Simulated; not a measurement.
Reactions of CH8GaNSi (`[NH2][GaH][CH2][SiH3]`).

Computed with an electronic-structure code on PBE0-D4/def2-TZVP structures; ΔE is electronic, products minus reactants. CCSD(T)/CBS is the MP2 limit (def2-TZVPP, def2-QZVPP) plus CCSD(T) − MP2 in def2-TZVPP, frozen cores. This one scheme is used for every species, atoms too. For atomizations the MP2-based limit and the directly extrapolated one differ by several kJ/mol either way, and by 10 to 25 for some Ge, Se and Sn compounds, so smaller differences from it don't rank the levels. Functionals use def2-TZVPP. Open shells (•) are unrestricted, without spin–orbit coupling. Spin–orbit coupling would lower the free atoms: a little for C, Si; clearly for Ga. Elements past krypton have def2 core potentials. For Ga, In outer-core shells are correlated without core-valence functions, so the limit isn't a true one: a few kJ/mol of doubt a bond, and 10 to 20 or more in all where bonds break to atoms. Scalar relativity is left out up to krypton. Each species was taken in one conformer, which may not be the lowest.

```tsv
reaction	r2SCAN-D4 (kcal/mol)	ωB97M-V (kcal/mol)	CCSD(T)/CBS(def2) (kcal/mol)
`[NH2][GaH][CH2][SiH3]` → `[CH2]` (triplet) + `[NH2][GaH][SiH3]`	103.0	110.2	110.1
`[NH2][GaH][CH2][SiH3]` + `[NH2][AlH][NH2]` → `[NH2][GaH][NH2]` + `[NH2][AlH][CH2][SiH3]`	9.3	9.3	9.7
`[NH2][GaH][CH2][SiH3]` → `N[SiH2][CH2][GaH2]`	1.7	0.7	2.7
`[NH2][GaH][CH2][SiH3]` + `NC=O` → `[NH2][GaH][CH]=O` + `NC[SiH3]`	41.7	38.9	38.9
`[NH2][GaH][CH2][SiH3]` + `CS[Si]O` → `CS[Si]O[SiH3]` + `[CH3][GaH][NH2]`	-19.5	-19.6	-19.7
`[NH2][GaH][CH2][SiH3]` + `C[N]([SiH3])[InH2]` → `[SiH3][N]([SiH3])[InH2]` + `C[CH2][GaH][NH2]`	-18.7	-19.3	-20.0
`[NH2][GaH][CH2][SiH3]` + `O[SiH](F)CCl` → `[SiH3][CH2][GaH][Cl]` + `NC[SiH](O)F`	-15.4	-15.7	-13.7
`[NH2][GaH][CH2][SiH3]` + `C[O][InH][CH3]` → `[CH3][InH][O][SiH3]` + `C[CH2][GaH][NH2]`	-33.9	-34.6	-35.7
`[NH2][GaH][CH2][SiH3]` → C• + Ga• + 8 H• + N• + Si•	909.5	911.5	914.8
`[NH2][GaH][CH2][SiH3]` + HCl → `[NH2][GaH][CH2]Cl` + SiH₄	19.5	19.3	20.0
```

Largest T1 diagnostic: 0.016, for `[NH2][GaH][CH]=O`.

Wall times of runs on species here (2 to 12 atoms): PBE0-D4/def2-TZVPP single point (24 runs), 0.2 to 6.5 s each on 2 to 4 threads; wB97M-V/def2-TZVPP single point (24 runs), 0.8 to 19 s each on 2 to 4 threads; MP2/def2-QZVPP single point (17 runs), 3.9 to 40 s each on 2 to 4 threads, plus one NVIDIA H100 GPU for one of the runs; PBE0-D4/def2-TZVP vibrational analysis (23 runs), 1.5 s to 4 min each on 2 to 4 threads, plus one NVIDIA H100 GPU for one of the runs. They ran on various AMD EPYC, Arm Neoverse and Intel Xeon processors (where recorded). Some hosts and some GPUs were shared, so the times are rough. The program was a development build.
